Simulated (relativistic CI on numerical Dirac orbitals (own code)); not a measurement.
**Electric-dipole transitions in Db⁸⁵⁺**

These numbers are calculated, not measured: Dirac-Coulomb-Breit CI, KLI orbitals optimised for each configuration, a model potential for QED, unscaled Slater integrals (own radial code, finite nucleus).

Configuration list (outside the closed core [Ne]): 3s²3p⁶3d², 3s²3p⁵3d³, 3s3p⁶3d³, 3s²3p⁶3d4s, 3s²3p⁶3d4p, 3s²3p⁶3d4d, 3s²3p⁵3d²4s, 3s²3p⁶3d4f, 3s²3p⁵3d²4p, 3s²3p⁶4s², 3s²3p⁵3d²4d, 3p⁶3d⁴, 3p⁵3d⁵, 3p⁵3d⁴4s. Double excitations out of closed p, d and f shells are left out; levels of such configurations are missing from the list, as are those of other unlisted configurations, and high levels can miss mixing partners. These lack a partner that the ground configuration has and come out too high: 3s²3p⁵3d²4p, 3s²3p⁵3d²4d.

```
λ vac (Å)                Lower                   Upper   A (s⁻¹)  E lower (Ry)  E upper (Ry)
   2.4915    3s²3p⁶3d² ³F2 [1]  3s²3p⁵3d²4s ³G°3 [171]  1.97e+14         0.000       365.757
   2.4926    3s²3p⁶3d² ³F2 [1]  3s²3p⁵3d²4s ³F°2 [170]  1.75e+14         0.000       365.594
   2.4937    3s²3p⁶3d² ³F3 [3]  3s²3p⁵3d²4s ³G°4 [190]  1.56e+14        27.854       393.276
   2.4979    3s²3p⁶3d² ¹G4 [5]  3s²3p⁵3d²4s ¹H°5 [198]  1.47e+14        29.401       394.220
   4.9020    3s²3p⁶3d² ³F2 [1]     3s²3p⁵3d³ ³D°1 [83]  1.08e+14         0.000       185.897
   4.9294    3s²3p⁶3d² ³F3 [3]     3s²3p⁵3d³ ³F°3 [93]  4.29e+13        27.854       212.720
   4.9341    3s²3p⁶3d² ¹G4 [5]     3s²3p⁵3d³ ¹F°3 [97]  8.36e+13        29.401       214.089
   4.9500    3s²3p⁶3d² ³F3 [3]     3s²3p⁵3d³ ³D°2 [92]  8.13e+13        27.854       211.947
   4.9584    3s²3p⁶3d² ¹G4 [5]     3s²3p⁵3d³ ¹G°4 [94]  9.65e+13        29.401       213.184
   4.9619    3s²3p⁶3d² ³P2 [4]     3s²3p⁵3d³ ³F°3 [93]  4.78e+13        29.068       212.720
   4.9752   3s²3p⁶3d² ³F4 [11]    3s²3p⁵3d³ ³G°5 [119]  7.43e+13        56.602       239.764
   4.9761   3s²3p⁶3d² ³F4 [11]    3s²3p⁵3d³ ³F°4 [117]  7.42e+13        56.602       239.731
   5.0227    3s²3p⁶3d² ³F2 [1]     3s²3p⁵3d³ ³F°2 [82]  6.09e+13         0.000       181.431
   5.1256  3s²3p⁵3d³ ³H°6 [16]      3s3p⁶3d³ ³G5 [112]  8.19e+13        60.192       237.980
   5.1423   3s²3p⁵3d³ ³F°3 [9]       3s3p⁶3d³ ³D2 [91]  9.57e+13        33.361       210.572
   5.1497  3s²3p⁵3d³ ⁵G°4 [14]      3s3p⁶3d³ ⁵F3 [106]  7.29e+13        59.558       236.514
   13.770    3s²3p⁶3d² ¹G4 [5]     3s²3p⁵3d³ ¹F°3 [67]  6.92e+12        29.401        95.578
   13.901    3s²3p⁶3d² ³F2 [1]     3s²3p⁵3d³ ³F°2 [33]  5.83e+12         0.000        65.552
   13.946    3s²3p⁶3d² ¹G4 [5]     3s²3p⁵3d³ ¹G°4 [65]  7.17e+12        29.401        94.746
   13.964    3s²3p⁶3d² ³F2 [1]     3s²3p⁵3d³ ³G°3 [31]  5.95e+12         0.000        65.257
```

Terms are leading LS components. Brackets give the number of a level in order of energy, since labels repeat. The list gives strong lines, with weight on those to low levels, without lines whose two gauges differ by over a factor of 2.5, among the lowest 200 of 1552 levels, so that lines to higher ones, which can be the strongest, are missing. Levels whose partners in the same complex of configurations lie outside the list can be far off, and so can their lines. Rates are taken at the computed energies, electric ones in the length gauge.

At this charge energies of transitions that change n are usually good to better than 1 %, and those within a shell (Δn = 0) to a few per cent.

LS names give the leading component of a level, which can be under half, so a name can repeat, a term be missing and a line seem to break the LS rules.

Cost: the calculation behind this took 1.2 s (wall time) on one thread of Arm Neoverse V1. The host was shared, so the time is rough.
